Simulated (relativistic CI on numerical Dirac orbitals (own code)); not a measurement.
Energy levels of Cm XCIII

Method of calculation: Dirac-Coulomb-Breit CI, KLI orbitals optimised for each configuration, QED by a radiative potential, unscaled Slater integrals (own radial code, finite nucleus).

Configuration list (outside the closed core 1s2): 2s2, 2s.2p, 2p2, 2p.3s, 2p.3p, 2s.3s, 2s.3p, 2s.3d, 2s.4s, 2s.4p, 2s.4d, 2s.4f, 2s.5s, 2s.5p, 3s2, 2s.5d, 2s.5f, 2s.5g, 3s.3p, 3p2. Levels of other configurations are missing.

```csv
No.,Configuration,Term,J,E (eV),%,Next component (%),jj configuration (%)
1,2s2,1S,0,0.0,99,1 2p2 3P,closed (99)
2,2s.2p,3P°,0,283.7,100,,2s 2p1/2 (100)
3,2s.2p,3P°,1,324.8,68,32 1P°,2s 2p1/2 (100)
4,2p2,3P,0,773.1,67,32 1S,2p1/2^2 (99)
5,2s.2p,3P°,2,5378.7,100,,2s 2p3/2 (100)
6,2s.2p,1P°,1,5509.7,68,32 3P°,2s 2p3/2 (100)
7,2p2,3P,1,5800.3,100,,2p1/2 2p3/2 (100)
8,2p2,1D,2,5815.5,66,34 3P,2p1/2 2p3/2 (100)
9,2p2,3P,2,10921.7,66,34 1D,2p3/2^2 (100)
10,2p2,1S,0,11020.0,67,33 3P,2p3/2^2 (100)
11,2s.3s,3S,1,20690.8,100,,2s 3s (100)
12,2s.3s,1S,0,20747.4,99,,2s 3s (99)
13,2s.3p,3P°,1,20813.8,66,33 1P°,2s 3p1/2 (99)
14,2s.3p,3P°,0,20817.5,100,,2s 3p1/2 (100)
15,2p.3s,3P°,0,21030.2,100,,2p1/2 3s (100)
16,2p.3s,3P°,1,21033.5,66,33 1P°,2p1/2 3s (99)
17,2p.3p,3D,1,21100.4,74,22 1P,2p1/2 3p1/2 (100)
18,2p.3p,3P,0,21191.7,67,33 1S,2p1/2 3p1/2 (99)
19,2s.3p,3P°,2,22329.1,100,,2s 3p3/2 (100)
20,2s.3p,1P°,1,22339.5,67,33 3P°,2s 3p3/2 (100)
21,2s.3d,3D,1,22372.0,100,,2s 3d3/2 (100)
22,2s.3d,3D,2,22376.5,64,36 1D,2s 3d3/2 (100)
23,2p.3p,3D,2,22649.1,50,32 1D,2p1/2 3p3/2 (98)
24,2p.3p,3P,1,22652.3,49,30 3S,2p1/2 3p3/2 (100)
25,2s.3d,3D,3,22734.7,100,,2s 3d5/2 (100)
26,2s.3d,1D,2,22759.2,62,36 3D,2s 3d5/2 (98)
27,2p.3s,3P°,2,26178.7,100,,2p3/2 3s (100)
28,2p.3s,1P°,1,26192.6,67,33 3P°,2p3/2 3s (100)
29,2p.3p,3D,2,26284.9,49,33 1D,2p3/2 3p1/2 (100)
30,2p.3p,3P,1,26285.4,51,29 3S,2p3/2 3p1/2 (100)
31,2s.4s,3S,1,27666.4,99,,2s 4s (99)
32,2s.4s,1S,0,27683.1,98,1 2p.3p 1S,2s 4s (98)
33,2s.4p,3P°,1,27714.7,67,33 1P°,2s 4p1/2 (100)
34,2s.4p,3P°,0,27715.6,100,,2s 4p1/2 (100)
35,2p.3p,3D,3,27777.9,100,,2p3/2 3p3/2 (100)
36,2p.3p,1P,1,27780.6,55,37 3S,2p3/2 3p3/2 (99)
37,2p.3p,3P,2,27824.3,66,34 1D,2p3/2 3p3/2 (100)
38,2p.3p,1S,0,27870.3,66,32 3P,2p3/2 3p3/2 (98)
39,2s.4p,3P°,2,28343.8,100,,2s 4p3/2 (100)
40,2s.4p,1P°,1,28347.3,67,33 3P°,2s 4p3/2 (100)
41,2s.4d,3D,1,28360.6,100,,2s 4d3/2 (100)
42,2s.4d,3D,2,28362.5,63,37 1D,2s 4d3/2 (100)
43,2s.4d,3D,3,28515.6,100,,2s 4d5/2 (100)
44,2s.4d,1D,2,28523.7,63,37 3D,2s 4d5/2 (100)
45,2s.4f,3F°,3,28525.7,58,42 1F°,2s 4f5/2 (100)
46,2s.4f,3F°,2,28526.8,100,,2s 4f5/2 (100)
47,2s.4f,3F°,4,28598.8,100,,2s 4f7/2 (100)
48,2s.4f,1F°,3,28600.9,58,42 3F°,2s 4f7/2 (100)
49,2s.5s,3S,1,30785.5,100,,2s 5s (100)
50,2s.5s,1S,0,30794.8,100,,2s 5s (100)
51,2s.5p,3P°,1,30808.8,67,33 1P°,2s 5p1/2 (100)
52,2s.5p,3P°,0,30809.3,100,,2s 5p1/2 (100)
53,2s.5p,3P°,2,31126.3,100,,2s 5p3/2 (100)
54,2s.5p,1P°,1,31127.8,67,33 3P°,2s 5p3/2 (100)
55,2s.5d,3D,1,31134.6,100,,2s 5d3/2 (100)
56,2s.5d,3D,2,31135.5,63,37 1D,2s 5d3/2 (100)
57,2s.5d,3D,3,31214.2,100,,2s 5d5/2 (100)
58,2s.5d,1D,2,31218.0,63,37 3D,2s 5d5/2 (100)
59,2s.5f,3F°,3,31219.2,58,42 1F°,2s 5f5/2 (100)
60,2s.5f,3F°,2,31219.7,100,,2s 5f5/2 (100)
61,2s.5f,3F°,4,31256.7,100,,2s 5f7/2 (100)
62,2s.5g,3G,4,31257.5,56,44 1G,2s 5g7/2 (100)
63,2s.5f,1F°,3,31257.9,58,42 3F°,2s 5f7/2 (100)
64,2s.5g,3G,3,31258.0,100,,2s 5g7/2 (100)
65,2s.5g,3G,5,31279.7,100,,2s 5g9/2 (100)
66,2s.5g,1G,4,31280.2,56,44 3G,2s 5g9/2 (100)
```

Energies count from the lowest computed level; ° marks odd parity. Filled j subshells are mostly left out of the jj labels.

The mean weight of the leading LS term, summed over parents, in these 66 levels is 80 %, and that of the leading jj configuration (from the same eigenvectors) 100 %, so jj coupling describes them better and the LS labels are nominal.

At this charge energies of transitions that change n are usually good to better than 1 %, and those within a shell (Δn = 0) to a few per cent.

LS names give the leading component of a level, which can be under half, so a name can repeat, a term be missing and a line seem to break the LS rules.

The calculation behind this took 2.2 s of wall time on one thread (processor not recorded).
